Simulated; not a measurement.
System: C₆H₁₁ (charge 0, doublet). It need not be the lowest isomer of its formula. 
Coordinates optimised at B3LYP-D3(BJ)/def2-TZVP:
```xyz
17

C      2.8421     0.3378     0.5537
C      1.5145     0.7355    -0.0823
C      0.5659    -0.4602    -0.2540
C     -0.7181    -0.1094    -0.8710
C     -1.9969    -0.0527    -0.6028
C     -2.6385    -0.4387     0.7114
H      3.5010     1.2003     0.6666
H      2.6909    -0.0975     1.5445
H      3.3648    -0.4030    -0.0563
H      1.0176     1.4945     0.5273
H      1.6883     1.1911    -1.0602
H      0.3833    -0.9191     0.7314
H      1.0651    -1.2299    -0.8534
H     -2.6828     0.2972    -1.3733
H     -1.8997    -0.7784     1.4369
H     -3.1748     0.4111     1.1420
H     -3.3672    -1.2403     0.5642
```
Charge 0, spin multiplicity 2.

Total electronic energies in hartree. Cores are frozen in the correlated levels unless marked. UHF or UKS for open shells. No spin-orbit coupling. Non-relativistic. CBS(X,Y): correlation extrapolated as X^-3; Hartree-Fock from the larger set. The bracket is a focal-point correction in the basis named.

The UHF reference is spin-contaminated (<S^2> 0.16 over the pure value in the largest basis). 

```tsv
level	program	energy (Eh)
HF/cc-pVDZ	unnamed code	-233.55786
RI-HF/cc-pVQZ	unnamed code	-233.63601
r2SCAN-D4/def2-TZVPD	unnamed code + dftd4	-235.10705
PBE0/6-31G*	unnamed code	-234.87381
PBE0/def2-SVP	unnamed code	-234.70802
PBE0-D3(BJ)/def2-TZVP	unnamed code + dftd3	-234.96804
PBE0-D3(BJ)/def2-TZVPD	unnamed code + dftd3	-234.96873
wB97X-V/def2-TZVPD	unnamed code	-235.18220
MP2/STO-3G	unnamed code	-231.04801
MP2/cc-pVDZ	unnamed code	-234.36076
SCS-MP2/cc-pwCVTZ	unnamed code	-234.62332
CCSD/6-31G*	unnamed code	-234.35960
CCSD/cc-pwCVTZ	unnamed code	-234.68888
RI-MP2/CBS(cc-pVTZ,cc-pVQZ)+[CCSD(T)-MP2]/cc-pVDZ	unnamed code	-234.8413
RI-MP2/CBS(cc-pVTZ,cc-pVQZ)+[CCSD(T)-MP2]/cc-pVTZ	unnamed code	-234.8419
```

Totals of different functionals don't rank their quality; only differences between species are comparable.
